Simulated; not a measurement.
Values are calculated unless marked as measured or tabulated.
All-electron atom: Mn4+ in [Ar] 3d1 4d2 (not the ground configuration). Code: a radial shooting solver on a logarithmic mesh with Libxc functionals. Model: scalar-relativistic Kohn-Sham, PBE, spin-polarised, spherical densities, point nucleus; open shells are filled with parallel spins first.

Local quantities along the radius. ELF = 1/(1 + alpha^2) is the electron localisation function; alpha = (tau - tau_W)/tau_unif compares the Pauli kinetic energy density with that of the uniform gas (summed over spins); r v_xc is r times the local exchange-correlation potential of spin up (hartree bohr). tau is taken from the large components.

r (bohr),ELF,alpha,r v_xc
0.002624,1.000,0.01608,-0.09334
0.003417,1.000,0.01660,-0.1085
0.004449,1.000,0.01752,-0.1280
0.005793,1.000,0.01898,-0.1526
0.007543,1.000,0.02123,-0.1831
0.009822,0.999,0.02470,-0.2201
0.01279,0.999,0.03023,-0.2638
0.01665,0.998,0.03944,-0.3136
0.02169,0.997,0.05585,-0.3677
0.02824,0.992,0.08768,-0.4221
0.03677,0.976,0.1560,-0.4710
0.04788,0.908,0.3174,-0.5069
0.06234,0.669,0.7030,-0.5262
0.08118,0.349,1.367,-0.5328
0.1057,0.293,1.554,-0.5604
0.1376,0.522,0.9578,-0.6879
0.1792,0.772,0.5433,-0.8195
0.2334,0.837,0.4417,-0.8762
0.3039,0.664,0.7107,-0.8281
0.3957,0.185,2.099,-0.7166
0.5152,0.250,1.732,-0.7953
0.6709,0.751,0.5762,-0.9980
0.8736,0.848,0.4232,-1.033
1.138,0.664,0.7121,-0.8628
1.481,0.083,3.331,-0.6777
1.929,0.067,3.721,-0.6652
2.511,0.199,2.003,-0.8768
3.27,0.156,2.323,-0.6826
4.258,0.041,4.839,-0.5228
5.545,0.003,19.22,-0.3812
7.22,0.000,177.1,-0.1358

On this mesh the ELF has minima near r = 0.093, 0.45, 1.7 bohr, which separate the shells, and maxima near 0.23 (0.84), 0.87 (0.85), 2.9 (0.20).

Run time: the run behind this took 0.14 s of wall time on one thread (processor not recorded).
